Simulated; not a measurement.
Reactions of CH₈AlNSi₂, SMILES `C=N[SiH2][AlH][SiH3]`.

Program: an electronic-structure code. Geometries: PBE0-D4/def2-TZVP. ΔE: electronic, gas phase. CBS: MP2 limit from def2 TZ/QZ plus the TZ coupled-cluster correction, frozen cores. This one scheme is used for every species. Elements past krypton have def2 core potentials. For Ge, Sb outer-core shells are correlated without core-valence functions, which leaves a few kJ/mol of doubt a bond. Scalar relativity is left out up to krypton. Each species was taken in one conformer, which may not be the lowest.

Q: Order these by ΔE at CCSD(T)/CBS, lowest first. (Best estimate.)
A. `C=N[SiH2][AlH][SiH3]` + `O[SiH2][GeH3]` → `C=N[SiH2][SiH2]O` + `[SiH3][AlH][GeH3]`
B. `C=N[SiH2][AlH][SiH3]` + `CCl` → `C=N[SiH2]Cl` + `[CH3][AlH][SiH3]`
C. `C=N[SiH2][AlH][SiH3]` + `[SH][SbH2]` → `[SiH3][AlH][SH]` + `C=N[SiH2][SbH2]`
D. `C=N[SiH2][AlH][SiH3]` + CH₃NH₂ → `C=N[SiH2]NC` + `[AlH2][SiH3]`
E. `C=N[SiH2][AlH][SiH3]` + `CC[SiH3]` → `[SiH3][CH2][AlH][SiH3]` + `C=N[SiH2]C`

A: B (-176.6 kJ/mol), C (-118.6 kJ/mol), E (-65.4 kJ/mol), D (-56.2 kJ/mol), A (-11.5 kJ/mol).

Largest T1 diagnostic: 0.014, for `C=N[SiH2][SbH2]`.

Wall-clock times of runs on species here (5 to 13 atoms): PBE0-D4/def2-TZVP relaxation (16 runs), 4.4 s to 4 min each; PBE0-D4/def2-TZVP vibrational analysis (12 runs), 16 s to 7.1 min each. They ran on 2 to 4 threads of various Arm Neoverse and Intel Xeon processors (where recorded). Some hosts were shared with other jobs. The program was a development build.
